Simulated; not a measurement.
A set of 12 reactions (substitution), with CCSD(T)/CBS values in kJ/mol:

```json
{"reaction": "`C[SiH](C)Br` + `C[NH][SnH2][OH]` → `C[N](C)[SnH2][OH]` + `C[SiH2]Br`", "ΔE": "79.1"}
{"reaction": "`CCCC(C)(C)CC` + `C=CN[SiH2]Cl` → `C=CN(C)[SiH2]Cl` + `CCC(C)(C)CC`", "ΔE": "22.0"}
{"reaction": "`COC(=N)O` + `OC1=NCN1` → `CN1CN=C1O` + `N=C(O)O`", "ΔE": "-21.8"}
{"reaction": "`CCO` + `[CH3][Ge]([OH])([OH])[OH]` → `C[O][Ge]([CH3])([OH])[OH]` + CH₃OH", "ΔE": "70.4"}
{"reaction": "`C#CCCC` + `[SiH3]S` → `CCS[SiH3]` + `C#CC`", "ΔE": "8.5"}
{"reaction": "`CCO` + `CNB[SiH3]` → `CN(C)B[SiH3]` + CH₃OH", "ΔE": "36.5"}
{"reaction": "`CC[Si]C` + `COB(O)O` → `COB(O)OC` + `C[Si]C`", "ΔE": "43.5"}
{"reaction": "`CCCC(C)(C)CC` + `C=C(O)Cl` → `C=C(Cl)OCC` + `CCCC(C)C`", "ΔE": "35.8"}
{"reaction": "`F/C(Cl)=C\\[SiH3]` + HBr → `F/C(Br)=C\\[SiH3]` + HCl", "ΔE": "-2.2"}
{"reaction": "`[AlH2][O]C[SiH2][SiH3]` + H–F → `FC[SiH2][SiH3]` + `[OH][AlH2]`", "ΔE": "1.6"}
{"reaction": "`[CH3][Al]([F])[CH2]F` + `CC[TeH]` → `CC[Te]C` + `F[CH2][AlH][F]`", "ΔE": "42.7"}
{"reaction": "`C[C@H]1O[Si@H]1F` + `N[SiH](O)O` → `CO[SiH](N)O` + `F[SiH]1CO1`", "ΔE": "72.8"}
```

Computed with an electronic-structure code on PBE0-D4/def2-TZVP structures; ΔE is electronic, products minus reactants. CCSD(T)/CBS adds triple-zeta CCSD(T) − MP2 to the extrapolated MP2 energy (def2 sets, frozen cores). This one scheme is used for every species. Double bonds are as drawn, so ΔE can hold a change between cis and trans. Functionals use def2-TZVPP. B3LYP here is the variant with VWN-RPA as its local correlation; programs differ in this. def2 core potentials past Kr. For Br, Ge, Sn, Te outer-core shells are correlated without core-valence functions, which leaves a few kJ/mol of doubt a bond. Scalar relativity is left out up to krypton. Each species was taken in one conformer, which may not be the lowest.

(1) Give the mean, mean absolute and largest difference (level minus CCSD(T)/CBS, kJ/mol) for: PBE-D4, PBE0-D4, B3LYP-D4, ωB97M-V, B2PLYP, PBE, B3LYP, HF/def2-TZVPP, SCS-MP2/def2-TZVPP, CCSD(T)/def2-TZVPP, HF/def2-QZVPP, MP2/def2-QZVPP, SCS-MP2/def2-QZVPP, MP2/CBS(def2). (An estimate is asked.)

The largest T1 diagnostic in the set is 0.014, for `[AlH2][O]C[SiH2][SiH3]` (customary mark 0.02).

CCSD(T)/CBS is a level of theory with its own doubt, and the functionals carry their triple-zeta basis error, so these figures describe this set and don't rank the functionals.

## Answers

(1) The calculation gave: 
```csv
level,mean,mean absolute,largest
PBE-D4,-1.8,3.1,-8.3
PBE0-D4,-0.3,2.2,6.6
B3LYP-D4,-3.6,4.9,-13.4
ωB97M-V,-0.1,3.1,-8.0
B2PLYP,-2.1,3.9,-13.5
PBE,-1.7,4.2,-15.4
B3LYP,-3.4,7.1,-24.2
HF/def2-TZVPP,-4.1,10.0,-27.4
SCS-MP2/def2-TZVPP,-1.6,1.8,-3.2
CCSD(T)/def2-TZVPP,-0.6,1.7,3.2
HF/def2-QZVPP,-4.2,10.0,-27.5
MP2/def2-QZVPP,1.1,3.2,7.2
SCS-MP2/def2-QZVPP,-1.2,1.2,-3.7
MP2/CBS(def2),1.4,3.7,7.5
```

Wall times of runs on species here (2 to 26 atoms): PBE-D4/def2-TZVPP single point (45 runs), 0.2 to 8.5 s each on 2 to 6 threads, plus one NVIDIA H100 GPU for 6 of the runs; B97M-V/def2-TZVPP single point (34 runs), 0.45 to 17 s each on 2 to 6 threads, plus one NVIDIA H100 GPU for 2 of the runs; MP2/def2-QZVPP single point (37 runs), 3.3 to 46 s each on 2 to 6 threads, plus one NVIDIA H100 GPU for 7 of the runs; PBE0-D4/def2-TZVP vibrational analysis (32 runs), 1.2 s to 6.6 min each on 2 to 4 threads, plus one NVIDIA H100 GPU for one of the runs. They ran on various AMD EPYC, Arm Neoverse and Intel Xeon processors (where recorded). Some hosts and some GPUs were shared, so the times are rough. The program was a development build.
